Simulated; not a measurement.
A structure relaxed at PBE-D4/def2-SVP, charge 0, doublet:

| atom | x (Å) | y (Å) | z (Å) |
| --- | --- | --- | --- |
| W1 | -0.022 | -0.009 | 0.006 |
| C2 | -1.394 | -1.857 | 0.299 |
| C3 | -2.144 | -0.851 | -0.405 |
| C4 | -2.278 | 0.291 | 0.462 |
| C5 | -1.608 | -0.010 | 1.700 |
| C6 | -1.063 | -1.337 | 1.599 |
| H7 | -1.139 | -2.854 | -0.081 |
| H8 | -2.562 | -0.946 | -1.414 |
| H9 | -2.814 | 1.219 | 0.228 |
| H10 | -1.545 | 0.649 | 2.574 |
| H11 | -0.510 | -1.868 | 2.384 |
| C12 | 2.192 | -0.186 | 0.294 |
| C13 | 1.854 | -0.684 | -1.017 |
| C14 | 1.102 | 0.140 | -1.929 |
| C15 | 0.689 | 1.463 | -1.533 |
| C16 | 1.029 | 1.961 | -0.224 |
| C17 | 1.780 | 1.138 | 0.689 |
| H18 | 2.733 | -0.827 | 1.004 |
| H19 | 2.135 | -1.707 | -1.304 |
| H20 | 0.807 | -0.254 | -2.912 |
| H21 | 0.079 | 2.074 | -2.212 |
| H22 | 0.676 | 2.953 | 0.093 |
| H23 | 2.002 | 1.503 | 1.701 |

Give its formula, name or SMILES and point group.

WCp(C6H6) (C₁₁H₁₁W). Point group Cs (tolerance 0.1 Å).

Summarise the bond lengths by kind (pairs closer than 1.2 times the sum of covalent radii, bridged metal pairs left out).

11 × C–C 1.44 Å; 11 × C–W 2.24 to 2.32 Å; 11 × C–H 1.10 Å. The metal has 11 neighbours: C 2.32 Å, C 2.32 Å, C 2.32 Å, C 2.32 Å, C 2.32 Å, C 2.24 Å, C 2.24 Å, C 2.24 Å, C 2.24 Å, C 2.25 Å, C 2.24 Å.

In the def2 sets W takes a core potential; there is no spin–orbit coupling.

Run time: the PBE-D4/def2-SVP relaxation behind this (23 atoms in its input) needed 54 s of wall time on 4 threads of Intel Xeon at 2.5 GHz. Launch command: `dft run in.yaml --threads 4 --pin off --events-out ev --progress --plain --max-ram 6963MiB`. The host was shared, and the program was a development build.
